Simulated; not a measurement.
Reaction (ligand exchange at the Si–C bond): `OC(O)(F)[SiH3]` + `[SiH3]C#CS` → `[SiH3]C#CS[SiH3]` + `OC(O)F`

Isolated molecules relaxed with PBE0-D4/def2-TZVP; ΔE leaves out vibrations. CBS: MP2 limit from def2 TZ/QZ plus the TZ coupled-cluster correction, frozen cores. Functionals use def2-TZVPP. Each species was taken in one conformer, which may not be the lowest.

```
  level  ΔE (kJ/mol)
ωB97X-V        -90.7
 B2PLYP        -94.8
```

Question: What does CCSD(T)/CBS give? (Best estimate.)

Answer: The calculation gave: -94.9 kJ/mol. The listed levels differ from it by 4.2, 0.1 kJ/mol.

Largest T1 diagnostic among the species: 0.013.

From PBE to PBE0 (25 % exact exchange), in def2-TZVPP and without D4, ΔE moves by −6.6 kJ/mol.

CCSD(T)/CBS has its own doubt, a few kJ/mol and more with outer-core shells, so smaller differences from it don't rank the levels.

Wall times of runs on species here: CCSD(T)/def2-TZVPP single point (4 runs), 16 s to 2.6 min each. They ran on 2 to 4 threads of Arm Neoverse V1 or Arm Neoverse V2 (where recorded). Some shared hosts; development build.
